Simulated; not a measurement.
CH₃O (SMILES C[O-]), charge -1, singlet, geometry from GFN2-xTB (a gas-phase anion, which may not be bound at this level).

The program was given this input:
Input:
```yaml
crystal:
  periodic: [false, false, false]
  atoms:
    - {symbol: C, position_ang: [-0.02331881, 0.51924115, -0.01539977]}
    - {symbol: O, position_ang: [0.03468978, -0.77243926, 0.02290917]}
    - {symbol: H, position_ang: [-1.08639489, 0.97405626, -0.04951263]}
    - {symbol: H, position_ang: [0.45655976, 1.07094605, 0.88097598]}
    - {symbol: H, position_ang: [0.49222972, 1.01906489, -0.92233812]}
basis:
  gaussian:
    orbitals: def2-SVP
total_charge: -1
magnetization: {spin_polarized: false}
correlation: {method: ccsd_t}
```

### Question
What does this run give for the T1 diagnostic, MP2 correlation energy, total energy, number of basis functions, coupled-cluster correlation energy (without the perturbative part)?

### Answer

```json
{
 "T1 diagnostic": "0.016",
 "MP2 correlation energy": "-0.3409 Eh",
 "total_energy": "-229.339627 Ry",
 "number_of_basis_functions": "43",
 "coupled-cluster correlation energy (without the perturbative part)": "-0.3614 Eh"
}
```

A gas-phase anion may not be bound at this level; its values then depend on the basis.
